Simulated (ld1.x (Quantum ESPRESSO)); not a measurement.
Configuration tests for Co (Z = 27) (PAW)

ld1.x (Quantum ESPRESSO) 7.5 input, shortened:

```
&input
   title='Co', zed=27., rel=1, dft='PBESOL', iswitch=3,
   config='[Ar] 3d6 4s0 4p0'
 /
 &inputp
   pseudotype=3, lpaw=.true., tm=.true., lloc=-1, rcloc=1.35,
   nlcc=.true., new_core_ps=.true., rcore=0.65,
   which_augfun='GAUSS', rmatch_augfun=0.80
 /
6
3S  1  0   2.00   0.00  1.35  1.45  0.0
4S  2  0   0.00   0.00  1.35  1.45  0.0
3P  2  1   6.00   0.00  1.20  1.25  0.0
4P  3  1   0.00   0.00  1.20  1.25  0.0
3D  3  2   6.00   0.00  0.85  1.10  0.0
3D  3  2   0.00  -0.40  0.85  1.10  0.0
 &test
   configts(1)='3s2 3p6 3d6 4s0 4p0'
 /
```

Energies are relative to the spin-unpolarised reference configuration 3s2 3p6 3d6 4s0 4p0; without spin polarisation the order of configurations can differ from experiment. The frozen-core shift is the all-electron ΔE with the core orbitals held at their reference shape minus the fully relaxed ΔE.

Its overlap operator is not positive definite in a basis up to 400 Ry (lowest eigenvalue s -0.05), so the file is unfit for use: the generalised eigenproblem breaks down once the basis is large enough, and its test numbers describe a broken file.

| valence configuration | charge | ΔE all-electron (eV) | error AE − PS (meV) | frozen-core shift (meV) |
| --- | --- | --- | --- | --- |
| 3s2 3p6 3d7 4s2 4p0 | 0 | -61.579 | +1.9 | +0.6 |
| 3s2 3p6 3d7 4s1 4p0 | +1 | -52.534 | +2.5 | +1.6 |
| 3s2 3p6 3d7 4s0 4p0 | +2 | -35.837 | +3.8 | +3.2 |
| 3s1 3p6 3d7 4s2 4p0 | +1 | 48.661 | -18 | +17 |
| 3s2 3p6 3d8 4s1 4p0 | 0 | -62.793 | +3.1 | +3.8 |
| 3s2 3p6 3d5 4s0 4p0 | +4 | 55.314 | +3.7 | -3.9 |
| 3s2 3p6 3d7.5 4s1.5 4p0 | 0 | -62.544 | +1.9 | +2.3 |

A variational frozen-core shift is positive and of second order in the change. This column holds negative values, so the frozen-core run of ld1.x carries numerical noise or an error of first order here, and the column gives no more than the rough size of the effect.

The ghost test of this file was not conclusive.

Run time: the run behind this needed 2.3 s on one thread (processor not recorded).
